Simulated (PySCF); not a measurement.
Cl₂Te, singlet, geometry from GFN2-xTB (core potentials on Te).

Here is a job for PySCF.
```python
from pyscf import gto, scf, dft, solvent

mol = gto.Mole()
mol.atom = '''
    Te    0.01895166   -0.01532053    0.61408441
    Cl    1.07835709    1.35677843   -0.94009723
    Cl   -1.13632687   -1.30991564   -0.93827862
'''
mol.basis = 'def2-svp'
mol.ecp = {'Te': 'def2-svp'}
mol.verbose = 4
mol.build()

mf = dft.RKS(mol)
mf.xc = 'pbe'
mf = mf.PCM()
mf.with_solvent.method = 'IEF-PCM'
mf.with_solvent.eps = 19.264
mf.kernel()
mf.analyze()
```

Problem. What does this run give for the HOMO-LUMO gap, HOMO energy, dipole moment, nuclear repulsion energy, number of basis functions?

Solution. 
The HOMO-LUMO gap is 1.99 eV, the HOMO energy is -5.20 eV and the dipole moment is 2.65 D. The nuclear repulsion energy is 229.5877 Eh and the number of basis functions is 62.
